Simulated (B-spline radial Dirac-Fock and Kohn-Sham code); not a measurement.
Fm⁶⁵⁺: scattering cross sections and density moments

System: fermium as Fm⁶⁵⁺, configuration 1s2 2s2 2p6 3s2 3p6 3d10 4s2 4p5.

Method: Dirac-Fock densities. Computed with an atomic code on a B-spline grid.

* Sum of ⟨r⟩: 4.513 bohr
* Sum of ⟨r²⟩: 0.9087 bohr²
* Sum of ⟨1/r⟩: 770.11 per bohr
* Langevin diamagnetic susceptibility: -0.720 × 10⁻⁶ cm³/mol
* Lamb shielding (α²/3)Σ⟨1/r⟩: 13670 ppm

Coherent scattering is the Thomson cross section weighted by f₀², without anomalous dispersion; incoherent scattering is Klein-Nishina weighted by S. The Lamb formula is the non-relativistic shielding expression. Electron correlation is left out. A dash stands where the photon energy is too low for the impulse approximation behind that column.

```
hν (keV)  coherent (b)  incoherent (b)  incoherent per electron (b)
       1         813.9               –                            –
       2         810.9               –                            –
       5         790.3               –                            –
  8.0478         754.1               –                            –
      20         547.5               –                            –
      30         398.1           5.338                        0.153
      50         227.1           7.895                        0.226
     500         5.542           9.328                        0.267
```

Incoherent scattering overtakes coherent scattering between 50 and 500 keV.
